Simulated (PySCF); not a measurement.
PySCF job for C2H2N3, SMILES [nH]1n[c]nc1, multiplicity 2, r2SCAN/def2-TZVP. The structure is a stationary point at B3LYP-D3(BJ)/def2-SVP. The isomer is the one that the SMILES or the coordinates give; other isomers of the formula were not compared.

```python
import numpy as np
from pyscf import gto, scf, dft, lo
from pyscf.data import radii
from pyscf.prop.polarizability import uks as pol

mol = gto.M(
    atom='''
    C     1.15419123    0.00040222    0.00000000
    N     0.48029917   -1.11901297    0.00000000
    N    -0.79530250   -0.64235100    0.00000000
    C    -0.78630138    0.71209909    0.00000000
    N     0.46753358    1.14485884    0.00000000
    H    -1.58467196   -1.28058756    0.00000000
    H    -1.69037876    1.32111560    0.00000000
    ''',
    basis='def2-TZVP',
    charge=0,
    spin=1,
    max_memory=1600,
    verbose=4,
)
mf = dft.UKS(mol, xc='r2scan').density_fit(auxbasis='def2-universal-jkfit')
mf.grids.level = 4
mf.conv_tol = 1e-10
mf.max_cycle = 100
mf.kernel()
fine, coarse = mf.grids, dft.Grids(mol).set(level=1).build(with_non0tab=True)
for _ in range(3):  # follow internal instabilities
    mf.grids = coarse
    mo, _, stable, _ = mf.stability(return_status=True, nroots=4)
    mf.grids = fine
    if stable:
        break
    mf.kernel(mf.make_rdm1(mo, mf.mo_occ))
mf.analyze()

# [left out here: the lines that compute and print the populations, bond orders and multipoles]
```

Program output:

```
[...]
spin_pop of  2 N 4f-3     -0.00001
spin_pop of  2 N 4f-2     -0.00000
spin_pop of  2 N 4f-1      0.00002
spin_pop of  2 N 4f+0      0.00001
spin_pop of  2 N 4f+1      0.00002
spin_pop of  2 N 4f+2     -0.00000
spin_pop of  2 N 4f+3     -0.00001
spin_pop of  3 C 1s       -0.00000
spin_pop of  3 C 2s        0.01254
spin_pop of  3 C 3s        0.00004
spin_pop of  3 C 4s       -0.00000
spin_pop of  3 C 5s        0.00000
spin_pop of  3 C 2px       0.02488
spin_pop of  3 C 2py       0.00473
spin_pop of  3 C 2pz       0.00758
spin_pop of  3 C 3px      -0.00003
spin_pop of  3 C 3py       0.00006
spin_pop of  3 C 3pz       0.00003
spin_pop of  3 C 4px      -0.00004
spin_pop of  3 C 4py       0.00003
spin_pop of  3 C 4pz       0.00001
spin_pop of  3 C 3dxy     -0.00005
spin_pop of  3 C 3dyz     -0.00007
spin_pop of  3 C 3dz^2     0.00004
spin_pop of  3 C 3dxz     -0.00022
spin_pop of  3 C 3dx2-y2   -0.00011
spin_pop of  3 C 4dxy      0.00004
spin_pop of  3 C 4dyz     -0.00000
spin_pop of  3 C 4dz^2     0.00003
spin_pop of  3 C 4dxz     -0.00003
spin_pop of  3 C 4dx2-y2   -0.00000
spin_pop of  3 C 4f-3     -0.00000
spin_pop of  3 C 4f-2     -0.00001
spin_pop of  3 C 4f-1      0.00002
spin_pop of  3 C 4f+0     -0.00000
spin_pop of  3 C 4f+1      0.00002
spin_pop of  3 C 4f+2     -0.00000
spin_pop of  3 C 4f+3     -0.00001
spin_pop of  4 N 1s        0.00000
spin_pop of  4 N 2s        0.02539
spin_pop of  4 N 3s        0.00008
spin_pop of  4 N 4s        0.00003
spin_pop of  4 N 5s        0.00002
spin_pop of  4 N 2px       0.01644
spin_pop of  4 N 2py      -0.00516
spin_pop of  4 N 2pz      -0.02015
spin_pop of  4 N 3px       0.00060
spin_pop of  4 N 3py       0.00082
spin_pop of  4 N 3pz      -0.00008
spin_pop of  4 N 4px       0.00001
spin_pop of  4 N 4py       0.00007
spin_pop of  4 N 4pz       0.00000
spin_pop of  4 N 3dxy     -0.00020
spin_pop of  4 N 3dyz     -0.00022
spin_pop of  4 N 3dz^2     0.00001
spin_pop of  4 N 3dxz     -0.00001
spin_pop of  4 N 3dx2-y2    0.00015
spin_pop of  4 N 4dxy     -0.00000
spin_pop of  4 N 4dyz     -0.00001
spin_pop of  4 N 4dz^2     0.00001
spin_pop of  4 N 4dxz      0.00001
spin_pop of  4 N 4dx2-y2    0.00003
spin_pop of  4 N 4f-3      0.00000
spin_pop of  4 N 4f-2     -0.00000
spin_pop of  4 N 4f-1      0.00002
spin_pop of  4 N 4f+0     -0.00000
spin_pop of  4 N 4f+1      0.00001
spin_pop of  4 N 4f+2      0.00000
spin_pop of  4 N 4f+3      0.00001
spin_pop of  5 H 1s        0.00146
spin_pop of  5 H 2s       -0.00001
spin_pop of  5 H 3s       -0.00002
spin_pop of  5 H 2px       0.00003
spin_pop of  5 H 2py       0.00008
spin_pop of  5 H 2pz      -0.00006
spin_pop of  6 H 1s       -0.00074
spin_pop of  6 H 2s       -0.00001
spin_pop of  6 H 3s       -0.00001
spin_pop of  6 H 2px       0.00001
spin_pop of  6 H 2py       0.00002
spin_pop of  6 H 2pz      -0.00001
 ** Mulliken Spin Density (per atom)  **
spin density of  0 C =      0.93805
spin density of  1 N =     -0.04458
spin density of  2 N =      0.03842
spin density of  3 C =      0.04949
spin density of  4 N =      0.01787
spin density of  5 H =      0.00148
spin density of  6 H =     -0.00074
 ** Mulliken pop alpha/beta on meta-lowdin orthogonal AOs **
 ** Mulliken pop       alpha | beta **
pop of  0 C 1s        0.99995 | 0.99996
pop of  0 C 2s        0.65160 | 0.42088
pop of  0 C 3s        0.00451 | 0.00288
pop of  0 C 4s        0.00037 | 0.00039
pop of  0 C 5s        0.00012 | 0.00008
pop of  0 C 2px       0.75822 | 0.14112
pop of  0 C 2py       0.43555 | 0.42224
pop of  0 C 2pz       0.52286 | 0.44765
pop of  0 C 3px       0.00309 | 0.00153
pop of  0 C 3py       0.00932 | 0.00916
pop of  0 C 3pz       0.00079 | 0.00073
pop of  0 C 4px       0.00026 | 0.00014
pop of  0 C 4py       0.00031 | 0.00034
pop of  0 C 4pz       0.00009 | 0.00007
pop of  0 C 3dxy      0.00196 | 0.00266
pop of  0 C 3dyz      0.00136 | 0.00138
pop of  0 C 3dz^2     0.00143 | 0.00106
pop of  0 C 3dxz      0.00086 | 0.00240
pop of  0 C 3dx2-y2    0.00168 | 0.00164
pop of  0 C 4dxy      0.00004 | 0.00004
pop of  0 C 4dyz      0.00001 | 0.00001
pop of  0 C 4dz^2     0.00019 | 0.00020
pop of  0 C 4dxz      0.00002 | 0.00001
pop of  0 C 4dx2-y2    0.00023 | 0.00039
pop of  0 C 4f-3      0.00006 | 0.00017
pop of  0 C 4f-2      0.00002 | 0.00002
pop of  0 C 4f-1      0.00027 | 0.00021
pop of  0 C 4f+0      0.00024 | 0.00012
pop of  0 C 4f+1      0.00036 | 0.00021
pop of  0 C 4f+2      0.00004 | 0.00011
pop of  0 C 4f+3      0.00034 | 0.00031
pop of  1 N 1s        0.99996 | 0.99996
pop of  1 N 2s        0.74995 | 0.72892
pop of  1 N 3s        0.00530 | 0.00519
pop of  1 N 4s        0.00031 | 0.00020
pop of  1 N 5s        0.00004 | 0.00002
pop of  1 N 2px       0.46989 | 0.47891
pop of  1 N 2py       0.75612 | 0.76432
pop of  1 N 2pz       0.60021 | 0.64979
pop of  1 N 3px       0.00330 | 0.00283
pop of  1 N 3py       0.00322 | 0.00269
pop of  1 N 3pz       0.00135 | 0.00159
pop of  1 N 4px       0.00007 | 0.00007
pop of  1 N 4py       0.00024 | 0.00020
pop of  1 N 4pz       0.00006 | 0.00006
pop of  1 N 3dxy      0.00171 | 0.00185
pop of  1 N 3dyz      0.00144 | 0.00164
pop of  1 N 3dz^2     0.00204 | 0.00196
pop of  1 N 3dxz      0.00059 | 0.00060
pop of  1 N 3dx2-y2    0.00187 | 0.00155
pop of  1 N 4dxy      0.00007 | 0.00007
pop of  1 N 4dyz      0.00002 | 0.00003
pop of  1 N 4dz^2     0.00019 | 0.00017
pop of  1 N 4dxz      0.00001 | 0.00001
pop of  1 N 4dx2-y2    0.00008 | 0.00007
pop of  1 N 4f-3      0.00009 | 0.00009
pop of  1 N 4f-2      0.00001 | 0.00001
pop of  1 N 4f-1      0.00022 | 0.00018
pop of  1 N 4f+0      0.00010 | 0.00010
pop of  1 N 4f+1      0.00009 | 0.00008
pop of  1 N 4f+2      0.00001 | 0.00002
pop of  1 N 4f+3      0.00022 | 0.00020
pop of  2 N 1s        0.99996 | 0.99996
pop of  2 N 2s        0.62164 | 0.61028
pop of  2 N 3s        0.00231 | 0.00217
pop of  2 N 4s        0.00045 | 0.00046
pop of  2 N 5s        0.00002 | 0.00002
pop of  2 N 2px       0.57652 | 0.54486
pop of  2 N 2py       0.59082 | 0.58516
pop of  2 N 2pz       0.75238 | 0.76254
pop of  2 N 3px       0.00218 | 0.00207
pop of  2 N 3py       0.00243 | 0.00244
pop of  2 N 3pz       0.00244 | 0.00255
pop of  2 N 4px       0.00040 | 0.00044
pop of  2 N 4py       0.00033 | 0.00029
pop of  2 N 4pz       0.00011 | 0.00010
pop of  2 N 3dxy      0.00115 | 0.00120
pop of  2 N 3dyz      0.00050 | 0.00053
pop of  2 N 3dz^2     0.00140 | 0.00131
pop of  2 N 3dxz      0.00093 | 0.00114
pop of  2 N 3dx2-y2    0.00127 | 0.00130
pop of  2 N 4dxy      0.00018 | 0.00017
pop of  2 N 4dyz      0.00001 | 0.00001
pop of  2 N 4dz^2     0.00017 | 0.00016
pop of  2 N 4dxz      0.00006 | 0.00009
pop of  2 N 4dx2-y2    0.00003 | 0.00003
pop of  2 N 4f-3      0.00043 | 0.00044
pop of  2 N 4f-2      0.00001 | 0.00001
pop of  2 N 4f-1      0.00026 | 0.00024
pop of  2 N 4f+0      0.00023 | 0.00022
pop of  2 N 4f+1      0.00030 | 0.00029
pop of  2 N 4f+2      0.00001 | 0.00001
pop of  2 N 4f+3      0.00009 | 0.00010
pop of  3 C 1s        0.99995 | 0.99996
pop of  3 C 2s        0.49878 | 0.48623
pop of  3 C 3s        0.00337 | 0.00332
pop of  3 C 4s        0.00048 | 0.00048
pop of  3 C 5s        0.00008 | 0.00008
pop of  3 C 2px       0.51691 | 0.49203
pop of  3 C 2py       0.45152 | 0.44679
pop of  3 C 2pz       0.51229 | 0.50471
pop of  3 C 3px       0.00362 | 0.00365
pop of  3 C 3py       0.00492 | 0.00486
pop of  3 C 3pz       0.00117 | 0.00114
pop of  3 C 4px       0.00050 | 0.00054
pop of  3 C 4py       0.00049 | 0.00046
pop of  3 C 4pz       0.00008 | 0.00007
pop of  3 C 3dxy      0.00099 | 0.00103
pop of  3 C 3dyz      0.00109 | 0.00116
pop of  3 C 3dz^2     0.00106 | 0.00103
pop of  3 C 3dxz      0.00117 | 0.00139
pop of  3 C 3dx2-y2    0.00169 | 0.00179
pop of  3 C 4dxy      0.00040 | 0.00036
pop of  3 C 4dyz      0.00001 | 0.00001
pop of  3 C 4dz^2     0.00014 | 0.00010
pop of  3 C 4dxz      0.00006 | 0.00009
pop of  3 C 4dx2-y2    0.00007 | 0.00007
pop of  3 C 4f-3      0.00049 | 0.00049
pop of  3 C 4f-2      0.00004 | 0.00005
pop of  3 C 4f-1      0.00029 | 0.00027
pop of  3 C 4f+0      0.00027 | 0.00028
pop of  3 C 4f+1      0.00054 | 0.00052
pop of  3 C 4f+2      0.00001 | 0.00002
pop of  3 C 4f+3      0.00009 | 0.00010
pop of  4 N 1s        0.99996 | 0.99996
pop of  4 N 2s        0.72123 | 0.69584
pop of  4 N 3s        0.00489 | 0.00481
pop of  4 N 4s        0.00034 | 0.00031
pop of  4 N 5s        0.00003 | 0.00001
pop of  4 N 2px       0.56679 | 0.55035
pop of  4 N 2py       0.75068 | 0.75584
pop of  4 N 2pz       0.59339 | 0.61354
pop of  4 N 3px       0.00322 | 0.00262
pop of  4 N 3py       0.00357 | 0.00275
pop of  4 N 3pz       0.00096 | 0.00104
pop of  4 N 4px       0.00012 | 0.00011
pop of  4 N 4py       0.00024 | 0.00017
pop of  4 N 4pz       0.00009 | 0.00008
pop of  4 N 3dxy      0.00168 | 0.00188
pop of  4 N 3dyz      0.00137 | 0.00159
pop of  4 N 3dz^2     0.00214 | 0.00214
pop of  4 N 3dxz      0.00034 | 0.00035
pop of  4 N 3dx2-y2    0.00172 | 0.00157
pop of  4 N 4dxy      0.00009 | 0.00009
pop of  4 N 4dyz      0.00003 | 0.00004
pop of  4 N 4dz^2     0.00022 | 0.00021
pop of  4 N 4dxz      0.00005 | 0.00004
pop of  4 N 4dx2-y2    0.00008 | 0.00005
pop of  4 N 4f-3      0.00011 | 0.00010
pop of  4 N 4f-2      0.00001 | 0.00001
pop of  4 N 4f-1      0.00020 | 0.00018
pop of  4 N 4f+0      0.00010 | 0.00010
pop of  4 N 4f+1      0.00011 | 0.00010
pop of  4 N 4f+2      0.00001 | 0.00001
pop of  4 N 4f+3      0.00025 | 0.00024
pop of  5 H 1s        0.35604 | 0.35459
pop of  5 H 2s        0.00424 | 0.00425
pop of  5 H 3s        0.00249 | 0.00251
pop of  5 H 2px       0.00022 | 0.00020
pop of  5 H 2py       0.00027 | 0.00019
pop of  5 H 2pz       0.00053 | 0.00058
pop of  6 H 1s        0.41954 | 0.42028
pop of  6 H 2s        0.00372 | 0.00374
pop of  6 H 3s        0.00166 | 0.00167
pop of  6 H 2px       0.00031 | 0.00031
pop of  6 H 2py       0.00029 | 0.00027
pop of  6 H 2pz       0.00013 | 0.00013
In total            18.00000 | 17.00000
 [note: PySCF takes these on meta-Lowdin orbitals]
 ** Mulliken atomic charges   ( Nelec_alpha | Nelec_beta ) **
charge of  0C =      0.14574  (     3.39615      2.45810 )
charge of  1N =     -0.24216  (     3.59879      3.64337 )
charge of  2N =     -0.07963  (     3.55903      3.52061 )
charge of  3C =      0.04435  (     3.00257      2.95308 )
charge of  4N =     -0.29016  (     3.65401      3.63614 )
charge of  5H =      0.27389  (     0.36379      0.36232 )
charge of  6H =      0.14796  (     0.42565      0.42639 )
Dipole moment(X, Y, Z, Debye): -3.77228, -0.60442, -0.00000
Mulliken charges [ 0.1888 -0.2654 -0.0824  0.0872 -0.3308  0.2501  0.1524] spin [ 9.302e-01 -5.060e-02  4.360e-02  5.450e-02  1.750e-02  4.700e-03
  1.000e-04]
lowdin charges [-2.239e-01  1.000e-04  1.212e-01 -2.981e-01  7.550e-02  1.891e-01
  1.361e-01] spin [8.339e-01 2.540e-02 2.750e-02 3.780e-02 7.290e-02 2.200e-03 4.000e-04]
meta_lowdin charges [ 0.1457 -0.2422 -0.0796  0.0444 -0.2902  0.2739  0.148 ] spin [ 9.381e-01 -4.460e-02  3.840e-02  4.950e-02  1.790e-02  1.500e-03
 -7.000e-04]
bond order C1-N2: Mayer 1.601, Wiberg (Lowdin) 2.055
bond order C1-N3: Mayer 0.073, Wiberg (Lowdin) 0.361
bond order N2-N3: Mayer 1.060, Wiberg (Lowdin) 1.474
bond order C1-C4: Mayer 0.073, Wiberg (Lowdin) 0.444
bond order N2-C4: Mayer 0.142, Wiberg (Lowdin) 0.316
bond order N3-C4: Mayer 1.295, Wiberg (Lowdin) 1.648
bond order C1-N5: Mayer 1.404, Wiberg (Lowdin) 1.815
bond order N2-N5: Mayer 0.029, Wiberg (Lowdin) 0.207
bond order N3-N5: Mayer 0.049, Wiberg (Lowdin) 0.237
bond order C4-N5: Mayer 1.508, Wiberg (Lowdin) 1.849
bond order N3-H6: Mayer 0.902, Wiberg (Lowdin) 0.884
bond order C4-H7: Mayer 0.952, Wiberg (Lowdin) 0.878
dipole / D [-3.7723 -0.6044 -0.    ] traceless quadrupole (Buckingham) / D A [[ 7.0387  1.4047 -0.    ]
 [ 1.4047 -5.3975  0.    ]
 [-0.      0.     -1.6411]]
ESP charges [ 0.3427 -0.4299 -0.0069  0.1885 -0.4678  0.2705  0.1029]
Isotropic polarizability 38.6074731651
Polarizability anisotropy 20.0346331151
```

Self-consistency was reached.
